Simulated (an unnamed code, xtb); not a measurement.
Molecule: cyanosilylidyne, CNSi, charge 0, multiplicity 2. It need not be the lowest isomer of its formula. SMILES: [Si]C#N

Atoms: Si1, C2, N3. Bonds: Si1-C2, C2-N3.

Optimised bond lengths (Å) and angles (degrees) at several levels: GFN2-xTB with xtb; HF/def2-TZVP with the unnamed code; SVWN5/def2-TZVP with the unnamed code; PBE/def2-TZVP with the unnamed code; B3LYP-D3(BJ)/def2-TZVP with the unnamed code; PBE0/def2-TZVP with the unnamed code; wB97X-V/def2-TZVP with the unnamed code.

```
coordinate  GFN2-xTB  HF/def2-TZVP  SVWN5/def2-TZVP  PBE/def2-TZVP  B3LYP-D3(BJ)/def2-TZVP  PBE0/def2-TZVP  wB97X-V/def2-TZVP
----------  --------  ------------  ---------------  -------------  ----------------------  --------------  -----------------
Si1-C2           ___         1.866            1.822          1.845                   1.845           1.842              1.853
C2-N3            ___         1.140            1.172          1.178                   1.164           1.163              1.160
Si1-C2-N3      180.0         180.0            180.0          180.0                   180.0           180.0              180.0
```

Q: Complete the blanks.

A: 
- Si1-C2, GFN2-xTB: 1.851
- C2-N3, GFN2-xTB: 1.162
